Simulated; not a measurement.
Values are calculated unless marked as measured or tabulated.
Problem. These are the eigenvalues of the occupied orbitals of an atom or ion with whole-number occupations (Ry). Code: a radial shooting solver on a logarithmic mesh with Libxc functionals. Model: scalar-relativistic Kohn-Sham, LB94 model potential, spin-polarised, spherical densities, finite nucleus; Fermi nuclear charge, rms radius of each element as measured or else 0.836 A^(1/3) + 0.57 fm.

| orbital | eigenvalue |
|---|---|
| 1s down | -7960.619 |
| 1s up | -7960.619 |
| 2s down | -1529.454 |
| 2s up | -1529.448 |
| 2p down | -1297.067 |
| 2p up | -1297.062 |
| 3s up | -434.0502 |
| 3s down | -434.0254 |
| 3p up | -368.8760 |
| 3p down | -368.8419 |
| 3d up | -309.4193 |
| 3d down | -309.3989 |
| 4s up | -157.3188 |
| 4s down | -157.0882 |
| 4p up | -135.6452 |
| 4p down | -135.4276 |
| 4d up | -112.9416 |
| 4d down | -112.7297 |
| 4f up | -88.85391 |
| 4f down | -88.64862 |

Which element is it, and in what charge state? The configuration may be excited. Open shells, if any, are filled with parallel spins first.

Solution. Z = 89, actinium, charge +31: Ac31+ in [Kr] 4d10 4f12. The list shows which subshells hold electrons but not how many an open one holds; the 1s level, -3980.3 hartree, gives Z - s = 89.2 by -(Z - s)^2/2, which with screening and relativity narrows Z to a few neighbours, and the depths of the outer levels then fix element, charge and occupations together.

Cost: the calculation behind this needed 0.24 s (wall time) on one thread (processor not recorded).
